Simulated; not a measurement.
Reactions of `[CH3][Al]([OH])[O][SiH3]`.

Program: an electronic-structure code. Geometries: PBE0-D4/def2-TZVP. ΔE: electronic, gas phase. CCSD(T)/CBS adds triple-zeta CCSD(T) − MP2 to the extrapolated MP2 energy (def2 sets, frozen cores). This one scheme is used for every species. Functionals use def2-TZVPP. B3LYP here is the variant with VWN-RPA as its local correlation; programs differ in this. For Ge outer-core shells are correlated without core-valence functions, which leaves a few kJ/mol of doubt a bond. Scalar relativity is left out up to krypton. Each species was taken in one conformer, which may not be the lowest.

```json
{"reaction": "`[CH3][Al]([OH])[O][SiH3]` + `OBN[SiH3]` → `OBN([SiH3])[SiH3]` + `[CH3][Al]([OH])[OH]`", "CCSD/CBS(def2) (kJ/mol)": "66", "ωB97X-V (kJ/mol)": "65", "PBE-D4 (kJ/mol)": "57", "B3LYP-D4 (kJ/mol)": "67", "CCSD(T)/CBS(def2) (kJ/mol)": "62"}
{"reaction": "`[CH3][Al]([OH])[O][SiH3]` + `CB([SiH3])Cl` → `[CH3][Al]([OH])[SiH3]` + `CB(Cl)O[SiH3]`", "CCSD/CBS(def2) (kJ/mol)": "2", "ωB97X-V (kJ/mol)": "-4", "PBE-D4 (kJ/mol)": "-13", "B3LYP-D4 (kJ/mol)": "-1", "CCSD(T)/CBS(def2) (kJ/mol)": "0"}
{"reaction": "`[CH3][Al]([OH])[O][SiH3]` + `C[O][GeH]([SH])[Cl]` → `C[O][Al]([OH])[O][SiH3]` + `[CH3][GeH]([SH])[Cl]`", "CCSD/CBS(def2) (kJ/mol)": "-86", "ωB97X-V (kJ/mol)": "-78", "PBE-D4 (kJ/mol)": "-71", "B3LYP-D4 (kJ/mol)": "-80", "CCSD(T)/CBS(def2) (kJ/mol)": "-83"}
{"reaction": "`[CH3][Al]([OH])[O][SiH3]` + H–F → `[OH][Al]([F])[O][SiH3]` + CH₄", "CCSD/CBS(def2) (kJ/mol)": "-181", "ωB97X-V (kJ/mol)": "-179", "PBE-D4 (kJ/mol)": "-166", "B3LYP-D4 (kJ/mol)": "-181", "CCSD(T)/CBS(def2) (kJ/mol)": "-178"}
```

Largest T1 diagnostic: 0.013, for `[CH3][Al]([OH])[SiH3]`.

Wall times of runs on species here (2 to 13 atoms): PBE-D4/def2-TZVPP single point (13 runs), 0.2 to 4.9 s each on 2 to 4 threads, plus one NVIDIA H100 GPU for one of the runs; PBE0-D4/def2-TZVP vibrational analysis (11 runs), 1.2 s to 7.9 min each on 2 to 4 threads, plus one NVIDIA H100 GPU for 2 of the runs. They ran on various AMD EPYC, Arm Neoverse and Intel Xeon processors (where recorded). Some hosts and some GPUs were shared, so the times are rough. The program was a development build.
